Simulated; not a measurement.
```yaml
crystal:
  periodic: [false, false, false]
  atoms:
    - {symbol: Mo, position_ang: [-0.039653, -0.044968, -0.400416]}
    - {symbol: C, position_ang: [-0.042707, -0.041576, 1.524593]}
    - {symbol: O, position_ang: [0.619492, 0.683041, 2.243044]}
    - {symbol: H, position_ang: [-0.623733, -0.670834, 2.087863]}
    - {symbol: H, position_ang: [0.473271, 0.526624, 3.112291]}
    - {symbol: C, position_ang: [-0.062999, -0.076840, -2.306150]}
    - {symbol: O, position_ang: [-0.071356, -0.089591, -3.364379]}
    - {symbol: C, position_ang: [1.849216, -0.007603, -0.387186]}
    - {symbol: O, position_ang: [2.906304, 0.026271, -0.362220]}
    - {symbol: C, position_ang: [-1.926188, -0.057923, -0.365159]}
    - {symbol: O, position_ang: [-2.984936, -0.070658, -0.335850]}
    - {symbol: C, position_ang: [0.008046, 1.842769, -0.391237]}
    - {symbol: O, position_ang: [0.046966, 2.899904, -0.371182]}
    - {symbol: C, position_ang: [-0.065753, -1.929907, -0.357814]}
    - {symbol: O, position_ang: [-0.085981, -2.988690, -0.326190]}
basis:
  gaussian: {orbitals: def2-mTZVP}
magnetization: {spin_polarized: true, initial_magnetization: 2}
hamiltonian: {xc: {name: PBE0}}
scf: {lower_state_search: off}
output: {forces: true}
```

```sh
$ dft run in.yaml --threads 4 --pin off --events-out ev --progress --plain --max-ram 9574MiB
```

Output, abridged:

```
Functional definition: PBE0
2482 factors; their error is unknown
mean field evaluation 1: about -20358.6937 eV, gradient 5.9e1 eV
mean field evaluation 2: about -20334.7089 eV, gradient 8.7e1 eV
mean field evaluation 4: about -20370.8906 eV, gradient 8.8e0 eV
mean field evaluation 8: about -20371.1723 eV, gradient 2.4e-1 eV
mean field evaluation 16: about -20371.2724 eV, gradient 1.4e-2 eV
mean field evaluation 32: about -20371.2724 eV, gradient 2.8e-5 eV
mean field -20371.27237320 eV, -748.6304515706 hartree, gradient 3.2e-6 eV, S^2 2.008883; 0 other end points of the search recorded, 0 dependent functions left out
reference -20371.27242398 eV, -748.6304534367 hartree; 51, 49 occupied and 246, 248 virtual orbitals, 2482 factors
Total energy: -20371.27242398 eV, -748.6304534367 hartree
Atom 0 at    -0.039653    -0.044968    -0.400416 Å, force    -1.047393    -1.110293    -1.966948 eV/Å
Atom 1 at    -0.042707    -0.041576     1.524593 Å, force    -3.166247    -3.440716    -1.508493 eV/Å
Atom 2 at     0.619492     0.683041     2.243044 Å, force     6.354924     6.901829     2.114864 eV/Å
Atom 3 at    -0.623733    -0.670834     2.087863 Å, force    -2.078271    -2.252086     1.108659 eV/Å
Atom 4 at     0.473271     0.526624     3.112291 Å, force    -0.455974    -0.477156     4.587520 eV/Å
Atom 5 at    -0.062999    -0.076840    -2.306150 Å, force     0.509177     0.587356     9.252522 eV/Å
Atom 6 at    -0.071356    -0.089591    -3.364379 Å, force    -0.240327    -0.310842   -14.611715 eV/Å
Atom 7 at     1.849216    -0.007603    -0.387186 Å, force    -7.945430    -0.636183     0.158367 eV/Å
Atom 8 at     2.906304     0.026271    -0.362220 Å, force    13.437702     0.390330     0.193154 eV/Å
Atom 9 at    -1.926188    -0.057923    -0.365159 Å, force     7.683286     0.556159    -0.152975 eV/Å
Atom 10 at    -2.984936    -0.070658    -0.335850 Å, force   -13.205081    -0.146792     0.339937 eV/Å
Atom 11 at     0.008046     1.842769    -0.391237 Å, force    -0.680522    -7.781334     0.157495 eV/Å
Atom 12 at     0.046966     2.899904    -0.371182 Å, force     0.456910    13.372487     0.147463 eV/Å
Atom 13 at    -0.065753    -1.929907    -0.357814 Å, force     0.620963     7.476894    -0.198997 eV/Å
Atom 14 at    -0.085981    -2.988690    -0.326190 Å, force    -0.243716   -13.129654     0.379147 eV/Å
Dipole moment:    -0.091201    -0.097885     0.350813 e Å
Checks for a lower state left out: stability, starts, cluster_reference, orbital_swaps, neighbouring_geometries, increment
```

Hardware: 4 threads of Intel Xeon on a shared host. Wall time 57 s, peak host memory 1.7 GiB.

In the def2 sets Mo takes a core potential; there is no spin–orbit coupling.
